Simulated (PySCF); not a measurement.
Unrelated species, one level of theory. Computed with TDDFT CAM-B3LYP/def2-SVPD, vertical, gas phase, core orbitals frozen in the response (PySCF 2.14.0, density-fitted response routines). Geometries: GFN2-xTB; one conformer of each isolated species. Triplets are in the Tamm–Dancoff approximation.

Problem. Rank by computed lowest singlet excitation energy, lowest first.
A. `C#C[P@@H](=O)C1CCC1`
B. `C[C@]1(F)CC=CC1=O`
C. `C(=N\[H])/[C@H]1C2(CC2)C1`
D. `C=CC/C=N/C=C`
E. `CC(F)(F)C#N`
F. `C=CC1=C(C)P1CO`
G. `[SiH3]Nc1coc([SiH3])c1`
H. `C#Cc1n[nH]c(F)n1`

Solution. B (3.79 eV), F (4.50 eV), D (4.63 eV), G (5.15 eV), C (5.32 eV), H (5.87 eV), A (6.10 eV), E (7.61 eV).

```json
{"SMILES": "C[C@]1(F)CC=CC1=O", "S1 (eV)": "3.79", "gap (eV)": "8.13", "α (au)": "70.4", "f (S1)": "0.001", "first f ≥ 0.01 (nm)": "204", "LUMO (eV)": "-0.73", "S1 mainly": "H→L (94%)"}
{"SMILES": "C=CC1=C(C)P1CO", "S1 (eV)": "4.50", "gap (eV)": "7.26", "α (au)": "105.6", "f (S1)": "0.143", "first f ≥ 0.01 (nm)": "276", "LUMO (eV)": "-0.17", "S1 mainly": "H→L (92%)"}
{"SMILES": "C=CC/C=N/C=C", "S1 (eV)": "4.63", "gap (eV)": "8.30", "α (au)": "89.3", "f (S1)": "0.003", "first f ≥ 0.01 (nm)": "213", "LUMO (eV)": "-0.03", "S1 mainly": "H-1→L (81%)"}
{"SMILES": "[SiH3]Nc1coc([SiH3])c1", "S1 (eV)": "5.15", "gap (eV)": "7.93", "α (au)": "110.8", "f (S1)": "0.115", "first f ≥ 0.01 (nm)": "241", "LUMO (eV)": "0.83", "S1 mainly": "H→L (89%)"}
{"SMILES": "[H]/N=C/[C@@H]1CC12CC2", "S1 (eV)": "5.32", "gap (eV)": "9.82", "α (au)": "75.9", "f (S1)": "0.002", "first f ≥ 0.01 (nm)": "175", "LUMO (eV)": "1.02", "S1 mainly": "H→L (87%)"}
{"SMILES": "C#Cc1n[nH]c(F)n1", "S1 (eV)": "5.87", "gap (eV)": "8.96", "α (au)": "64.9", "f (S1)": "0.000", "first f ≥ 0.01 (nm)": "209", "LUMO (eV)": "0.11", "S1 mainly": "H-1→L (87%)"}
{"SMILES": "C#C[P@@H](=O)C1CCC1", "S1 (eV)": "6.10", "gap (eV)": "9.80", "α (au)": "89.6", "f (S1)": "0.000", "first f ≥ 0.01 (nm)": "180", "LUMO (eV)": "0.61", "S1 mainly": "H-2→L (34%)"}
{"SMILES": "CC(F)(F)C#N", "S1 (eV)": "7.61", "gap (eV)": "12.71", "α (au)": "41.5", "f (S1)": "0.000", "first f ≥ 0.01 (nm)": "141", "LUMO (eV)": "0.62", "S1 mainly": "H→L (77%)"}
```

H and L stand for HOMO and LUMO.

Mean S1 by what the SMILES shows (count): an aromatic ring 5.51 eV (2); a double or triple bond but no aromatic ring 5.32 eV (6).

Run times: 8 timed runs behind this (TDDFT CAM-B3LYP/def2-SVPD; inputs of 9 to 17 atoms) needed 18 s to 2.5 min of wall time each (median 53 s), on one thread of Arm Neoverse N1 or Arm Neoverse V2 (where recorded). Some hosts were shared with other jobs.
